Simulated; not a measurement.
## Molecular dynamics of SiC3F16

Input:

```yaml
accuracy: low
crystal:
  lattice:
    - [8.78762, 0.0, 0.0]
    - [0.0, 8.78762, 0.0]
    - [0.0, 0.0, 8.78762]
  atoms:
    - { symbol: Si, position: [0.00727657, 0.26101632, 0.44285928] }
    - { symbol: F, position: [-0.0049995, 0.23148578, 0.26602459] }
    - { symbol: F, position: [-0.09372014, 0.14139205, 0.53187126] }
    - { symbol: F, position: [0.17809711, 0.24382089, 0.49442543] }
    - { symbol: F, position: [-0.04966116, 0.4275945, 0.48099356] }
    - { symbol: Si, position: [0.6975519, 0.08233085, 0.87631449] }
    - { symbol: F, position: [0.83379591, 0.19878987, 0.87533279] }
    - { symbol: F, position: [0.67562199, 0.01710402, 1.04208779] }
    - { symbol: F, position: [0.54917512, 0.1683531, 0.82358064] }
    - { symbol: F, position: [0.73061869, -0.05300565, 0.76348223] }
    - { symbol: C, position: [0.62782398, 0.55634238, 0.94229509] }
    - { symbol: F, position: [0.74869987, 0.50975817, 1.02217762] }
    - { symbol: F, position: [0.50839033, 0.46823091, 0.97581603] }
    - { symbol: F, position: [0.59547533, 0.70059766, 0.97841429] }
    - { symbol: F, position: [0.65850715, 0.54677112, 0.79381847] }
    - { symbol: C, position: [0.18816443, 1.00144653, 0.84011461] }
    - { symbol: F, position: [0.17843295, 1.15269682, 0.84393228] }
    - { symbol: F, position: [0.3119266, 0.95621565, 0.91619949] }
    - { symbol: F, position: [0.06468977, 0.94058396, 0.90577535] }
    - { symbol: F, position: [0.19703875, 0.95490019, 0.69582849] }
    - { symbol: C, position: [0.13991982, 0.55073889, 0.79934202] }
    - { symbol: F, position: [0.21104591, 0.62844041, 0.90897835] }
    - { symbol: F, position: [0.04913078, 0.44658202, 0.86245352] }
    - { symbol: F, position: [0.05671241, 0.64618721, 0.71515438] }
    - { symbol: F, position: [0.24343806, 0.48179303, 0.7113432] }
    - { symbol: C, position: [0.65994225, 0.76521959, 0.39704607] }
    - { symbol: F, position: [0.7609922, 0.86027101, 0.45813769] }
    - { symbol: F, position: [0.57731731, 0.70000213, 0.50726684] }
    - { symbol: F, position: [0.56740135, 0.84186537, 0.30401598] }
    - { symbol: F, position: [0.73318243, 0.65749223, 0.31776455] }
    - { symbol: C, position: [0.18550551, 0.81445914, 0.30641824] }
    - { symbol: F, position: [0.24526604, 0.94741139, 0.35062482] }
    - { symbol: F, position: [0.19785376, 0.71331158, 0.41913413] }
    - { symbol: F, position: [0.03850518, 0.83502464, 0.27173468] }
    - { symbol: F, position: [0.25986085, 0.76336291, 0.18422163] }
    - { symbol: C, position: [0.54214395, 0.28725609, 0.36840439] }
    - { symbol: F, position: [0.61320363, 0.36864814, 0.47606678] }
    - { symbol: F, position: [0.49017977, 0.15796212, 0.4292867] }
    - { symbol: F, position: [0.42674972, 0.36768595, 0.31106115] }
    - { symbol: F, position: [0.64051161, 0.25470493, 0.25623256] }
basis:
  ecutwfc: 420.0
kpoints:
  mp_grid: { grid: [1, 1, 1] }
hamiltonian:
  xc: pbe
  dispersion: d3bj
scf:
  occupations: { method: fermi_dirac, width: 0.05 }
  lower_state_search: "off"
md:
  timestep: 1
  n_steps: 300
  ensemble: nvt_langevin
  temperature: 250.0
  initial_velocities: maxwell_boltzmann
  seed: 964152
  friction: 0.02
```

Command:

```bash
$ dft run input.yaml --threads 2 --pin off --max-ram 5120MiB --backend cpu --events-out ev --progress --plain --runs-dir out
```

It starts from a partly relaxed structure (largest force component 0.25 eV/Å).

Output, in part (step lines):

```
md step     0: t =     0.00 fs  T =   243.7 K  F+E_penalty+E_count = -28645.17233676 eV  E_kin = 1.260285 eV  (9 SCF iters)
md step     1: t =     1.00 fs  T =   253.8 K  F+E_penalty+E_count = -28645.14944007 eV  E_kin = 1.312330 eV  (7 SCF iters)
md step     2: t =     2.00 fs  T =   242.8 K  F+E_penalty+E_count = -28645.08627055 eV  E_kin = 1.255534 eV  (7 SCF iters)
md step     3: t =     3.00 fs  T =   238.9 K  F+E_penalty+E_count = -28644.99278339 eV  E_kin = 1.234958 eV  (7 SCF iters)
md step     4: t =     4.00 fs  T =   207.4 K  F+E_penalty+E_count = -28644.88355483 eV  E_kin = 1.072217 eV  (7 SCF iters)
md step     5: t =     5.00 fs  T =   177.3 K  F+E_penalty+E_count = -28644.77387240 eV  E_kin = 0.916770 eV  (5 SCF iters)
md step     6: t =     6.00 fs  T =   160.9 K  F+E_penalty+E_count = -28644.67325884 eV  E_kin = 0.832052 eV  (6 SCF iters)
md step     7: t =     7.00 fs  T =   153.2 K  F+E_penalty+E_count = -28644.59342494 eV  E_kin = 0.791991 eV  (6 SCF iters)
[... lines left out ...]
```

The steps, from the saved trajectory:

```json
{"time (fs)": "0", "T (K)": "244", "potential energy less start (eV)": "0.000"}
{"time (fs)": "10", "T (K)": "156", "potential energy less start (eV)": "0.696"}
{"time (fs)": "20", "T (K)": "193", "potential energy less start (eV)": "0.578"}
{"time (fs)": "30", "T (K)": "187", "potential energy less start (eV)": "0.606"}
{"time (fs)": "40", "T (K)": "226", "potential energy less start (eV)": "0.548"}
{"time (fs)": "50", "T (K)": "216", "potential energy less start (eV)": "0.581"}
{"time (fs)": "60", "T (K)": "236", "potential energy less start (eV)": "0.674"}
{"time (fs)": "70", "T (K)": "203", "potential energy less start (eV)": "0.687"}
{"time (fs)": "80", "T (K)": "217", "potential energy less start (eV)": "0.720"}
{"time (fs)": "90", "T (K)": "229", "potential energy less start (eV)": "0.618"}
{"time (fs)": "100", "T (K)": "197", "potential energy less start (eV)": "0.898"}
{"time (fs)": "110", "T (K)": "168", "potential energy less start (eV)": "0.985"}
{"time (fs)": "120", "T (K)": "199", "potential energy less start (eV)": "0.694"}
{"time (fs)": "130", "T (K)": "171", "potential energy less start (eV)": "0.791"}
{"time (fs)": "140", "T (K)": "203", "potential energy less start (eV)": "0.683"}
{"time (fs)": "150", "T (K)": "210", "potential energy less start (eV)": "0.697"}
{"time (fs)": "160", "T (K)": "178", "potential energy less start (eV)": "0.794"}
{"time (fs)": "170", "T (K)": "150", "potential energy less start (eV)": "0.846"}
{"time (fs)": "180", "T (K)": "234", "potential energy less start (eV)": "0.506"}
{"time (fs)": "190", "T (K)": "220", "potential energy less start (eV)": "0.682"}
{"time (fs)": "200", "T (K)": "186", "potential energy less start (eV)": "1.000"}
{"time (fs)": "210", "T (K)": "222", "potential energy less start (eV)": "0.990"}
{"time (fs)": "220", "T (K)": "243", "potential energy less start (eV)": "0.827"}
{"time (fs)": "230", "T (K)": "267", "potential energy less start (eV)": "0.827"}
{"time (fs)": "240", "T (K)": "227", "potential energy less start (eV)": "0.975"}
{"time (fs)": "250", "T (K)": "273", "potential energy less start (eV)": "0.844"}
{"time (fs)": "260", "T (K)": "276", "potential energy less start (eV)": "0.803"}
{"time (fs)": "270", "T (K)": "217", "potential energy less start (eV)": "1.049"}
{"time (fs)": "280", "T (K)": "198", "potential energy less start (eV)": "1.031"}
{"time (fs)": "290", "T (K)": "242", "potential energy less start (eV)": "0.911"}
{"time (fs)": "300", "T (K)": "236", "potential energy less start (eV)": "1.061"}
```

The run went to its last step. The mean temperature of the second half is 12 % below the set value. A run of 0.3 ps of so small a system gives no equilibrium averages. Limits of this set-up: coarse k mesh, low accuracy level.

Mean squared displacements from the first frame to the last, about the centre of mass: Si 0.04 Å², F 0.23 Å², C 0.11 Å².

Last frame:

```xyz
40
Lattice="8.7876 0.0000 0.0000 0.0000 8.7876 0.0000 0.0000 0.0000 8.7876" Properties=species:S:1:pos:R:3
Si -0.010 2.438 3.723
F -0.186 2.299 2.191
F -0.944 1.439 4.527
F 1.501 2.134 4.047
F -0.439 3.911 4.185
Si 5.941 0.719 7.430
F 7.316 1.472 7.366
F 5.879 0.158 8.891
F 4.729 1.623 6.971
F 5.965 -0.551 6.473
C 5.570 4.965 8.049
F 6.816 4.911 8.593
F 4.803 4.043 8.622
F 5.066 6.193 8.275
F 5.670 4.724 6.733
C 1.448 9.066 7.312
F 1.547 10.402 7.253
F 2.527 8.648 8.000
F 0.376 8.668 8.020
F 1.425 8.562 6.084
C 1.044 4.763 7.287
F 1.178 4.808 8.598
F 0.002 3.980 7.096
F 0.801 6.007 6.904
F 1.998 4.184 6.613
C 6.163 6.856 3.236
F 7.064 7.841 3.624
F 5.479 6.516 4.346
F 5.289 7.388 2.392
F 6.789 5.840 2.758
C 1.877 7.062 2.764
F 2.156 8.366 2.778
F 2.062 6.513 3.976
F 0.516 6.881 2.483
F 2.624 6.413 1.917
C 4.773 2.269 3.050
F 4.910 2.964 4.266
F 4.175 1.123 3.249
F 3.990 3.020 2.322
F 5.966 2.122 2.409
```

The run took 14 min on 2 threads of Intel(R) Xeon(R) Platinum 8259CL CPU @ 2.50GHz (Skylake/Cascade Lake), on a shared host, peak memory 0.79 GiB.
